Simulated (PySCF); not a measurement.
**Trend along the halogens: MK molecules**

CCSD(T) with double-zeta basis sets in PySCF, for the lowest determinant that a PBE0 search found; no spin–orbit coupling. De refers to high-spin ground-configuration atoms.

```csv
M,basis,"reference, frozen orbitals",state (unpaired electrons),Re (Å),ωe (cm⁻¹),De (eV)
F,x2c-SVPall,"RHF, 6",singlet (closed shell),2.167,485,4.14
Cl,def2-SVP,"RHF, 10",singlet (closed shell),2.688,292,3.63
Br,x2c-SVPall,"RHF, 14",singlet (closed shell),2.862,221,3.49
I,def2-SVP,"RHF, 9",singlet (closed shell),3.125,178,3.12
At,def2-SVP,"RHF, 9",singlet (closed shell),3.216,163,2.95
```

Q: By what factor does the harmonic wavenumber vary along the series?

A: At CCSD(T) it runs from 163 cm⁻¹ (KAt) to 485 cm⁻¹ (KF), a factor of 2.98.

The rows differ in basis set, which adds steps of its own.

Down a group the atoms grow and get heavier, so bonds lengthen and wavenumbers fall; this series shows no clear exception.

Correlated steps freeze the inner cores (6 to 14 orbitals); shallow outer-core shells are correlated. Correlated levels converge slowly with the basis: in double zeta they bind strong bonds too weakly, by up to about 1 eV, and carry superposition errors of some tenths. Spin–orbit coupling is left out, which matters for elements this heavy, above all for dissociation energies. Where the molecule has an RHF reference, its open-shell atoms are computed with UHF.
